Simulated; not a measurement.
Input file:

```yaml
crystal:
  periodic: [false, false, false]
  atoms:
    - { symbol: Ga, position_ang: [-1.0975, 0.2376, -0.7984] }
    - { symbol: F, position_ang: [0.9319, 0.2599, -1.4317] }
    - { symbol: H, position_ang: [-1.7068, -1.0252, -1.4122] }
    - { symbol: H, position_ang: [-1.4916, 1.7114, -0.7826] }
    - { symbol: H, position_ang: [0.8476, -0.1429, 1.1321] }
    - { symbol: O, position_ang: [-0.4176, -0.1806, 1.2446] }
    - { symbol: H, position_ang: [1.6432, 0.0928, -0.4813] }
    - { symbol: F, position_ang: [1.9532, -0.093, 0.66] }
    - { symbol: H, position_ang: [-0.6623, -0.8599, 1.8693] }
basis:
  gaussian: { orbitals: def2-SVP }
hamiltonian:
  xc: r2scan
relax:
  f_tol: 0.15
  max_steps: 25
  restrain:
    - { distance: [0, 5], at: 1.88, k: 30.0 }
    - { distance: [4, 7], at: 0.88, k: 30.0 }
    - { distance: [6, 1], at: 0.88, k: 30.0 }
    - { distance: [0, 1], at: 3.09, k: 30.0 }
    - { distance: [4, 5], at: 2.27, k: 30.0 }
    - { distance: [6, 7], at: 2.18, k: 30.0 }
output:
  orbitals: {}
```

Launched with:

```bash
$ dft run input.yaml --threads 2 --pin off --max-ram 3072MiB --backend cpu --events-out ev --progress --plain --runs-dir out
```

Hardware: 2 threads of Arm Neoverse V1, with other jobs on the host.

Roughly how long does this run take, and how much memory?

59 s, with a peak of 0.16 GiB, for 18 ionic steps.
